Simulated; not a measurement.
The numbers below are computed, except where a source is named.
Ts, 117 electrons, occupied as [Rn] 5f14 6d10 7s2 7p5 (a chosen configuration; the ground configuration is not known). Code: a radial shooting solver on a logarithmic mesh with Libxc functionals. Model: Dirac Kohn-Sham, AM05, spin-unpolarised, spherical densities, point nucleus; open shells are shared between the two j in proportion to 2j + 1.

Normalised radial functions P(r) = r R(r) (large component), r in bohr:

```
   r/bohr * 6d5/2, o 7s1/2, + 7p3/2 (the largest magnitude, 0.98, reaches the edge; | marks zero, & curves that meet)
 0.001546                             & o
 0.002129                             &  o
 0.002932                             &  o
 0.004037                             & o
 0.005604                             *+o
 0.007718                             *&
  0.01063                            o*+
  0.01464                           o |*+
  0.02016                          o  | &
  0.02776                          o  | +*
  0.03823                            o|+   *
  0.05264                            +|  o   *
   0.0725                          +  |    o *
  0.09984                           + |o *
   0.1375                        &    |+
   0.1893                   *    o    |   +
   0.2607                         *   |+  o
   0.3591                        +    |        o*
   0.4945                         &   |            *
    0.681                o          * |    +
   0.9453       *                    o|       +
    1.302  *                          +                  o
    1.793          *      +           |                       o
    2.469           +         *       |              o
      3.4              +            * |     o
    4.682                    +        *o
    6.448                         +   &
     8.88                            +&
```

6d5/2: eigenvalue -27.671 eV, 3 radial nodes at r = 0.115, 0.288, 0.660 bohr, <r> = 1.40 bohr, 90 % of the charge inside 2.04 bohr. 7s1/2: eigenvalue -24.600 eV, 6 radial nodes at r = 0.00880, 0.0403, 0.106, 0.229, 0.460, 0.958 bohr, <r> = 1.87 bohr, 90 % of the charge inside 2.67 bohr. 7p3/2: eigenvalue -4.727 eV, 5 radial nodes at r = 0.0459, 0.127, 0.279, 0.576, 1.29 bohr, <r> = 3.14 bohr, 90 % of the charge inside 4.71 bohr.

Run time: the run behind this needed 0.35 s of wall time on one thread (processor not recorded).
